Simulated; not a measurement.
Stepwise reaction of `CB(Cl)Cl` with ammonia, as a gas-phase model of exchange steps in deposition or etching. ΔE in kJ/mol; ΔG adds harmonic PBE0-D4 terms to CCSD(T)/CBS, at 1 bar.

Isolated molecules relaxed with PBE0-D4/def2-TZVP; ΔE leaves out vibrations. CCSD(T)/CBS adds triple-zeta CCSD(T) − MP2 to the extrapolated MP2 energy (def2 sets, frozen cores). This one scheme is used for every species. DFT in def2-TZVPP. B3LYP here is the variant with VWN-RPA as its local correlation; programs differ in this. Each species was taken in one conformer, which may not be the lowest.

```csv
step,reaction,PBE-D4,B3LYP-D4,ωB97M-V,CCSD(T)/CBS,ΔG(500 K)
1,`CB(Cl)Cl` + NH₃ → `CB(N)Cl` + HCl,-37.5,-43.2,-42.2,-40.8,-35.1
2,`CB(N)Cl` + NH₃ → `CB(N)N` + HCl,11.2,7.0,8.5,9.1,1.6
```

(1) By hand: ΔE of the 2 steps together at CCSD(T)/CBS.

## Answers

(1) (-40.8) + (9.1) = -31.7 kJ/mol, or -15.8 kJ/mol a step.

In ΔE each step is higher than the one before. ΔG lies between -35.1 and 1.6 kJ/mol a step. PBE-D4 differs from CCSD(T)/CBS by 2.1 to 3.3 kJ/mol a step. Isolated molecules leave out the surface, adducts and barriers. Largest T1 diagnostic: 0.011.

Wall-clock times of runs on species here (2 to 11 atoms): PBE-D4/def2-TZVPP single point (5 runs), 0.25 to 2.2 s each; PBE0-D4/def2-TZVP vibrational analysis (5 runs), 1.5 s to 2.3 min each. They ran on 2 to 4 threads of AMD EPYC 7R13 or Arm Neoverse V1 (where recorded). Some hosts were shared with other jobs. The program was a development build.
